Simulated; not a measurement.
Reactions of C₂H₉AlN₂, SMILES `C[CH2][Al]([NH2])[NH2]`.

Program: an electronic-structure code. Geometries: PBE0-D4/def2-TZVP. ΔE: electronic, gas phase. CBS: MP2 limit from def2 TZ/QZ plus the TZ coupled-cluster correction, frozen cores. This one scheme is used for every species. DFT in def2-TZVPP. For Br outer-core shells are correlated without core-valence functions, which leaves a few kJ/mol of doubt a bond. Scalar relativity is left out up to krypton. One conformer a species, not always the lowest.

| reaction | CCSD(T)/CBS(def2) (eV) |
| --- | --- |
| `C[CH2][Al]([NH2])[NH2]` + `CB(N)S` → `CSB(C)N` + `[CH3][Al]([NH2])[NH2]` | ? |
| `C[CH2][Al]([NH2])[NH2]` + `[OH][Al]([F])[F]` → `CC[O][Al]([F])[F]` + `[NH2][AlH][NH2]` | 0.76 |
| `C[CH2][Al]([NH2])[NH2]` + CH₃OH → `CCOC` + `[NH2][AlH][NH2]` | ? |
| `C[CH2][Al]([NH2])[NH2]` + H–F → `[NH2][Al]([NH2])[F]` + `CC` | -2.08 |
| `C[CH2][Al]([NH2])[NH2]` + HBr → `[NH2][Al]([NH2])[Br]` + `CC` | -1.91 |
| `C[CH2][Al]([NH2])[NH2]` + H₂ → `[NH2][AlH][NH2]` + `CC` | -0.36 |
| `C[CH2][Al]([NH2])[NH2]` + `S[SiH2]S` → `CS[SiH2]S` + `[CH3][Al]([NH2])[NH2]` | -0.14 |

Fill in the missing values. (Estimate.)

Computed: `C[CH2][Al]([NH2])[NH2]` + `CB(N)S` → `CSB(C)N` + `[CH3][Al]([NH2])[NH2]`: -0.07 eV; `C[CH2][Al]([NH2])[NH2]` + CH₃OH → `CCOC` + `[NH2][AlH][NH2]`: +0.53 eV.

Largest T1 diagnostic: 0.013, for `[OH][Al]([F])[F]`.

Wall times of runs on species here (2 to 14 atoms): PBE0-D4/def2-TZVPP single point (17 runs), 0.05 to 4.4 s each; PBE0-D4/def2-TZVP vibrational analysis (16 runs), 0.15 s to 5.2 min each. They ran on 2 to 4 threads of various AMD EPYC, Arm Neoverse and Intel Xeon processors (where recorded). Some hosts were shared, so the times are rough. The program was a development build.
